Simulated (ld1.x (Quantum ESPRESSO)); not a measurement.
How hard is this polonium RRKJ potential?

ld1.x (Quantum ESPRESSO) 7.5 input, shortened:

```
&input
   title='Po', zed=84., rel=1, dft='PBESOL', iswitch=3,
   config='[Xe] 4f14 5d10 6s2 6p3.75'
 /
 &inputp
   pseudotype=2, tm=.false., rho0=0.001, lloc=0,
   nlcc=.true., rcore=0.85
 /
2
6P  2  1   3.75   0.00  1.85  1.85  0.0
6S  1  0   2.00   0.00  1.35  1.35  0.0
 &test
   configts(1)='6s2 6p3.75'
 /
```

The pseudo-atom Hamiltonian at the reference potential is diagonalised in spherical Bessel functions j_l(qr) that vanish at 20 bohr, with q² up to the cutoff. All-electron valence levels (Ry): 6p -0.5436, 6s -1.3884.

Problem. How do the lowest levels (Ry) of each channel move with the cutoff, and are there ghosts?

Solution.

```tsv
cutoff (Ry)	p #1	p #2	s #1	s #2	d #1	d #2	f #1	f #2	Σ f·Δε (mRy)
8	-0.5228	-0.0238	-1.1620	-0.0930	-0.0494	0.0441	0.0733	0.1863	530.6
21	-0.5335	-0.0247	-1.2404	-0.1000	-0.0718	0.0390	0.0733	0.1862	333.7
45	-0.5435	-0.0254	-1.3692	-0.1174	-0.0783	0.0379	0.0733	0.1862	38.6
80	-0.5436	-0.0254	-1.3733	-0.1504	-0.0817	0.0373	0.0733	0.1862	30.1
140	-0.5436	-0.0254	-1.3860	-0.1909	-0.0824	0.0372	0.0733	0.1862	4.7
260	-0.5436	-0.0254	-1.3881	-0.1935	-0.0826	0.0372	0.0733	0.1862	0.3
400	-0.5436	-0.0254	-1.3883	-0.1936	-0.0827	0.0372	0.0733	0.1862	0.0
```

Result: ghost state, extra bound levels that the all-electron valence spectrum of the same l lacks: d at -1.12 eV (a true bound ghost makes a file unfit for plane-wave use); 10 mRy is reached at 120 Ry and 1 mRy at 200 Ry.

Cost: the calculation behind this took 1.7 s (wall time) on one thread (processor not recorded).
